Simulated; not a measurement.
Reactions of `C[SiH2][NH][AlH2]`.

Program: an electronic-structure code. Geometries: PBE0-D4/def2-TZVP. ΔE: electronic, gas phase. CBS: MP2 limit from def2 TZ/QZ plus the TZ coupled-cluster correction, frozen cores. This one scheme is used for every species. DFT in def2-TZVPP. Each species was taken in one conformer, which may not be the lowest. Close contacts that the SMILES don't draw, and that count in the energies: O···B 1.68 Å in `BCO`.

| reaction | ωB97M-V (kJ/mol) |
| --- | --- |
| `C[SiH2][NH][AlH2]` + `OBCCCl` → `C[SiH2]CCCl` + `OB[NH][AlH2]` | -35 |
| `C[SiH2][NH][AlH2]` + `CCSSC` → `C[SiH2]SSC` + `CC[NH][AlH2]` | 33 |
| `C[SiH2][NH][AlH2]` + `Cc1ccno1` → `[CH3][AlH][NH][SiH2]C` + `c1cnoc1` | -20 |
| `C[SiH2][NH][AlH2]` + `NCS` → `[AlH2][NH]CS` + `C[SiH2]N` | 3 |
| `C[SiH2][NH][AlH2]` + `O[SiH2]O` → `O[SiH](O)[AlH2]` + `C[SiH2]N` | 141 |
| `C[SiH2][NH][AlH2]` + H–F → `F[SiH2][NH][AlH2]` + CH₄ | -159 |
| `C[SiH2][NH][AlH2]` + `BCO` → `[AlH2][NH][SiH3]` + `BCOC` | 87 |
| `C[SiH2][NH][AlH2]` + `CCC[S][AlH2]` → `C[SiH2]C[S][AlH2]` + `CC[NH][AlH2]` | 124 |
| `C[SiH2][NH][AlH2]` + `C[SiH](S)Cl` → `C[SiH2]S[SiH](C)Cl` + `[NH2][AlH2]` | -15 |
| `C[SiH2][NH][AlH2]` + `N[SiH2]O[SiH3]` → `[AlH2][NH][SiH2]O[SiH3]` + `C[SiH2]N` | 3 |

Task: Give the CCSD(T)/CBS values in the same order. (An estimate is asked.)

Result: the program gave: -34, 34, -21, 4, 138, -156, 87, 129, -15, 3 kJ/mol.

Largest T1 diagnostic: 0.016, for `c1cnoc1`.

Wall times of runs on species here (2 to 15 atoms): PBE0-D4/def2-TZVPP single point (28 runs), 0.15 to 8.5 s each on 2 to 4 threads, plus one NVIDIA H100 GPU for 2 of the runs; PBE0-D4/def2-TZVP vibrational analysis (22 runs), 1.2 s to 3.7 min each on 2 to 4 threads, plus one NVIDIA H100 GPU for one of the runs. They ran on various AMD EPYC, Arm Neoverse and Intel Xeon processors (where recorded). Some hosts and some GPUs were shared, and the program was a development build.
